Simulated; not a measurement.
`BBC` + `[SiH3]N[SiH2][SiH2]Cl` → `B[SiH2]N[SiH3]` + `CB[SiH2]Cl`  (redistribution)

Isolated molecules relaxed with PBE0-D4/def2-TZVP; ΔE leaves out vibrations. CCSD(T)/CBS is the MP2 limit (def2-TZVPP, def2-QZVPP) plus CCSD(T) − MP2 in def2-TZVPP, frozen cores. DFT in def2-TZVPP. B3LYP here is the variant with VWN-RPA as its local correlation; programs differ in this. Each species was taken in one conformer, which may not be the lowest.

CCSD(T)/CBS gives +30.6 kJ/mol.

Task: Another level gave +36.8 kJ/mol. Which?
A. LDA (SPW92)/def2-TZVPP
B. BHLYP-D4/def2-TZVPP
C. B3LYP/def2-TZVPP
D. HF/def2-TZVPP

Result: B. BHLYP-D4 36.8, LDA (SPW92) 41.9, B3LYP 29.4, HF/def2-TZVPP 21.1 kJ/mol.

Largest T1 diagnostic among the species: 0.011.

Leaving LDA and LC-ωPBE aside and taking each functional with its dispersion term where it has one, the values, not all of them listed here, spread over 10.5 kJ/mol, from B2PLYP to PBE-D4. LDA lies +7.4 kJ/mol from PBE without D4. At CCSD(T), def2-SVP lies −4.4 kJ/mol from the extrapolated value and def2-TZVPP −3.0 kJ/mol. The D4 term adds +8.8 kJ/mol with B3LYP and +5.1 kJ/mol with PBE0; it sums over pairs of atoms, weighted by their polarisabilities, and B3LYP, whose exchange is more repulsive, gets the larger term.

CCSD(T)/CBS has its own doubt, a few kJ/mol and more with outer-core shells, so smaller differences from it don't rank the levels.

Wall times of runs on species here (9 to 13 atoms): PBE-D4/def2-TZVPP single point (4 runs), 1.8 to 6 s each; PBE0-D4/def2-TZVPP single point (4 runs), 1.8 to 10 s each; MP2/def2-QZVPP single point (4 runs), 12 to 62 s each; PBE0-D4/def2-TZVP vibrational analysis (4 runs), 63 s to 4 min each. They ran on 2 to 4 threads of Arm Neoverse V1 or Intel Xeon at 2.5 GHz (where recorded). Some hosts were shared with other jobs. The program was a development build.
